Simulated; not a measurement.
## Which is lower?

The two ends of one reaction step of C₂H₇AlF₂, singlet (PBE0-D4/def2-TZVP).

A:

| atom | x (Å) | y (Å) | z (Å) |
| --- | --- | --- | --- |
| Al1 | -0.9417 | -0.8148 | 0.0132 |
| F2 | -0.6762 | -1.9078 | -1.1943 |
| C3 | 0.1210 | -0.8110 | 1.6221 |
| F4 | -2.3465 | 0.0445 | -0.0957 |
| H5 | 0.6567 | 0.1457 | -1.5772 |
| C6 | 0.5686 | 1.1801 | -1.2283 |
| H7 | 0.0983 | 0.1633 | 2.1156 |
| H8 | 1.1613 | -1.0730 | 1.4159 |
| H9 | -0.2641 | -1.5460 | 2.3356 |
| H10 | -0.4336 | 1.4204 | -0.8577 |
| H11 | 0.7462 | 1.8198 | -2.0923 |
| H12 | 1.3099 | 1.3786 | -0.4567 |

B:

| atom | x (Å) | y (Å) | z (Å) |
| --- | --- | --- | --- |
| Al1 | -0.3219 | -0.0540 | -0.0818 |
| F2 | 0.1621 | -1.5959 | -1.4002 |
| C3 | 0.1224 | -0.7460 | 1.6771 |
| F4 | -1.8367 | -0.5788 | -0.7082 |
| H5 | -0.7905 | -1.5994 | -1.5043 |
| C6 | 0.3944 | 1.5508 | -0.9076 |
| H7 | -0.2939 | -0.1108 | 2.4659 |
| H8 | 1.2046 | -0.7769 | 1.8356 |
| H9 | -0.2673 | -1.7550 | 1.8359 |
| H10 | 0.0085 | 2.4504 | -0.4170 |
| H11 | 0.1331 | 1.6234 | -1.9666 |
| H12 | 1.4850 | 1.5920 | -0.8288 |

Program: an electronic-structure code. Basis: def2-TZVPP. Cores are frozen in the correlated methods. B3LYP uses VWN-RPA correlation.

(1) Which structure is lower at CCSD(T), and by how much? (To be estimated.)

T1 diagnostic: at most 0.012.

## Answers

(1) By the calculation: A, by 36.89 kcal/mol (electronic energy, against the other). By their contacts, A is a complex of CH₃AlF₂ ([CH3][Al]([F])[F]) + CH₄ and B is C₂H₇AlF₂ ([CH3][Al]([CH3])([F])[FH]).

All methods give the same order:

| method | E(B) − E(A) (kcal/mol) |
| --- | --- |
| SPW92 | 29.78 |
| PBE-D4 | 34.31 |
| BLYP-D4 | 37.78 |
| r2SCAN-D4 | 36.55 |
| B97M-V | 37.80 |
| PBE0-D4 | 35.01 |
| B3LYP-D4 | 37.93 |
| r2SCAN0-D4 | 36.67 |
| BHLYP-D4 | 38.97 |
| CAM-B3LYP-D4 | 37.31 |
| wB97X-V | 36.75 |
| wB97M-V | 36.10 |
| B2PLYP | 37.92 |
| PBE-QIDH | 36.10 |
| RPA on PBE | 36.54 |
| HF | 42.67 |
| MP2 | 37.30 |
| CCSD | 37.79 |
| CCSD(T) | 36.89 |

Labels in which every atom is bracketed show which atoms are joined, not bond orders.

For scale, one of the runs: CCSD(T)/def2-TZVPP, 264 basis functions, launched by `dft run in.yaml --threads 8 --pin off --events-out ev --progress --plain --max-ram 19148MiB`. Hardware: 8 CPU threads of an Intel Xeon Platinum 8559C, shared host. Wall time 33 s; peak host memory 6.7 GiB.
